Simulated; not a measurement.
All-electron atom: Cm2+ in [Rn] 5f7 7p1 (not the ground configuration). Calculated with a radial shooting solver on a logarithmic mesh with Libxc functionals: Dirac Kohn-Sham, AM05, spin-unpolarised, spherical densities, point nucleus; open shells are shared between the two j in proportion to 2j + 1.

Spin-orbit splittings of the eigenvalues, e(l+1/2) - e(l-1/2), with zeta = 2 splitting/(2l+1) and mean radii in bohr:

shell  occ.  splitting (eV)  zeta (eV)  <r> j=l-1/2  <r> j=l+1/2
2p        6            4739       3159      0.04255      0.05335
3p        6            1104      736.2       0.1292       0.1486
3d       10           218.4      87.34       0.1278       0.1334
4p        6           294.3      196.2       0.2962       0.3339
4d       10           53.27      21.31       0.3288       0.3399
4f       14           14.39      4.111       0.3251       0.3304
5p        6           73.67      49.11       0.6348       0.7149
5d       10           10.98      4.393       0.7897       0.8175
5f        7           1.421     0.4061        1.192        1.225
6p        6           12.22      8.147        1.489        1.724
6d        0          0.9188     0.3675        2.448        2.562
6f        0         0.03139   0.008968        5.955        6.002
7p        1           1.644      1.096        3.843        4.316

The calculation behind this needed 0.25 s of wall time on one thread (processor not recorded).
